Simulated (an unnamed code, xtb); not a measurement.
**Relative energy of two isomers of C4H6F2Ge**

Structure a is `F/C=[C]1\C[C@H](F)[GeH2]1`, a singlet and structure b is `FC[C]1=C(F)[CH2][GeH2]1`, a singlet. Both are isolated molecules in the gas phase, relaxed with B3LYP/def2-SVP, each in the lowest conformer that the search found.

Quicker runs give these differences E(b) − E(a): GFN2-xTB −3.1 kcal/mol; HF/STO-3G −5.5 kcal/mol (at GFN2-xTB geometries); r2SCAN-D4/def2-SVP −9.4 kcal/mol (at GFN2-xTB geometries).

Estimate E(b) − E(a) at the level CCSD(T)/def2-SVP + ΔMP2/def2-TZVPP.

Calculated at CCSD(T)/def2-SVP + ΔMP2/def2-TZVPP: E(b) − E(a) = −9.6 kcal/mol, so structure b lies lower.

How the difference moves with the method:

```tsv
level	geometry	E(b) − E(a) (kcal/mol)	departure from the last row (kcal/mol)	job, with rough time for the two
GFN2-xTB	GFN2-xTB	−3.1	+6.5	optimisation
HF/STO-3G	GFN2-xTB	−5.5	+4.1	single point, 0.52 s
r2SCAN-D4/def2-SVP	GFN2-xTB	−9.4	+0.2	single point, 5 s
B3LYP/def2-SVP	B3LYP/def2-SVP	−8.6	+1.0	optimisation, 73 s
HF/def2-SVP	B3LYP/def2-SVP	−10.9	−1.3	part of the CCSD(T) run
MP2/def2-SVP	B3LYP/def2-SVP	−11.3	−1.7	part of the CCSD(T) run
CCSD(T)/def2-SVP	B3LYP/def2-SVP	−10.0	−0.4	single point
CCSD(T)/def2-SVP + ΔMP2/def2-TZVPP	B3LYP/def2-SVP	−9.6		single point, 2 min
```

As drawn, both hold the same kinds of bond in the same numbers.

None of the levels shown reverses the order. The largest departure from CCSD(T)/def2-SVP + ΔMP2/def2-TZVPP is that of GFN2-xTB, 6.5 kcal/mol. The last row adds to CCSD(T) the change of the MP2 difference between the two basis sets, here +0.4 kcal/mol.

With thermal terms from frequencies at re-optimised GFN2-xTB minima (ideal gas, soft modes damped towards free rotors, one conformer each, 298.15 K, 1 atm): on the last row, ΔE + ΔZPE = −9.6, ΔH = −9.6, ΔG = −9.7 kcal/mol.

The correlated steps freeze 15 core orbitals; the filled d shell of Ge is correlated, in a basis made for valence electrons. Mirror images aren't counted in ΔG. Programs: unnamed code, xtb 6.7.1; the last row on 4 threads of Arm Neoverse V1 on a shared host.

Wall time of the runs with 13 atoms in the input: unnamed code (10 runs), 0.26 to 53 s each. They ran on 4 threads of Arm Neoverse V1. The machines were shared, and the unnamed code was a development build.
